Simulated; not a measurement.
Reactions of CH₃AlClFSe (`C[Se][Al]([F])[Cl]`).

Isolated molecules relaxed with PBE0-D4/def2-TZVP; ΔE leaves out vibrations. CBS: MP2 limit from def2 TZ/QZ plus the TZ coupled-cluster correction, frozen cores. This one scheme is used for every species, atoms too. DFT in def2-TZVPP. No spin–orbit coupling; open shells (•) take unrestricted orbitals. Spin–orbit coupling would lower the free atoms: a little for Al, C, Cl, F; clearly for Se. For Ge, Se outer-core shells are correlated without core-valence functions, so the limit isn't a true one: a few kJ/mol of doubt a bond, and 10 to 20 or more in all where bonds break to atoms. Scalar relativity is left out up to krypton. One conformer a species, not always the lowest.

```json
{"reaction": "`C[Se][Al]([F])[Cl]` → `[CH2]` (triplet) + `[F][Al]([Cl])[SeH]`", "CCSD(T)/CBS(def2) (eV)": "4.42"}
{"reaction": "`C[Se][Al]([F])[Cl]` + H₂ → `C[Se][AlH][F]` + HCl", "CCSD(T)/CBS(def2) (eV)": "1.47"}
{"reaction": "`C[Se][Al]([F])[Cl]` + acetylene → `C#[C][Al]([F])[Cl]` + `C[SeH]`", "CCSD(T)/CBS(def2) (eV)": "?"}
{"reaction": "`C[Se][Al]([F])[Cl]` + NH₃ → `[NH2][Al]([F])[Cl]` + `C[SeH]`", "CCSD(T)/CBS(def2) (eV)": "0.24"}
{"reaction": "`C[Se][Al]([F])[Cl]` + H₂S → `[F][Al]([SH])[Cl]` + `C[SeH]`", "CCSD(T)/CBS(def2) (eV)": "0.06"}
{"reaction": "`C[Se][Al]([F])[Cl]` + CH₃SH → `C[S][Al]([F])[Cl]` + `C[SeH]`", "CCSD(T)/CBS(def2) (eV)": "?"}
{"reaction": "`C[Se][Al]([F])[Cl]` + H₂O → `[OH][Al]([F])[Cl]` + `C[SeH]`", "CCSD(T)/CBS(def2) (eV)": "-0.15"}
{"reaction": "`C[Se][Al]([F])[Cl]` → Al• + C• + Cl• + F• + 3 H• + Se•", "CCSD(T)/CBS(def2) (eV)": "?"}
{"reaction": "`C[Se][Al]([F])[Cl]` + H₂ → `[F][Al]([Cl])[SeH]` + CH₄", "CCSD(T)/CBS(def2) (eV)": "-0.80"}
{"reaction": "`C[Se][Al]([F])[Cl]` + `[SH][Ge][SH]` → `C[S][Ge][SH]` + `[F][Al]([Cl])[SeH]`", "CCSD(T)/CBS(def2) (eV)": "0.01"}
```

Task: Fill in the missing values. (Estimate.)

Result: the program gave: `C[Se][Al]([F])[Cl]` + acetylene → `C#[C][Al]([F])[Cl]` + `C[SeH]`: +0.58 eV; `C[Se][Al]([F])[Cl]` + CH₃SH → `C[S][Al]([F])[Cl]` + `C[SeH]`: +0.11 eV; `C[Se][Al]([F])[Cl]` → Al• + C• + Cl• + F• + 3 H• + Se•: +30.06 eV.

Largest T1 diagnostic: 0.018, for Al•.

Wall-clock times of runs on species here (2 to 8 atoms): PBE0-D4/def2-TZVPP single point (20 runs), 0.05 to 15 s each on 2 to 4 threads; CCSD(T)/def2-TZVPP single point (19 runs), 0.1 s to 1.7 min each on 2 to 4 threads, plus one NVIDIA H100 GPU for 3 of the runs; PBE0-D4/def2-TZVP relaxation (20 runs), 0.15 s to 4.9 min each on 2 to 4 threads, plus one NVIDIA H100 GPU for one of the runs; PBE0-D4/def2-TZVP vibrational analysis (18 runs), 0.15 s to 2.6 min each on 2 to 4 threads. They ran on AMD EPYC 7R13 or Intel Xeon 6975P-C (where recorded). Some hosts and some GPUs were shared, and the program was a development build.
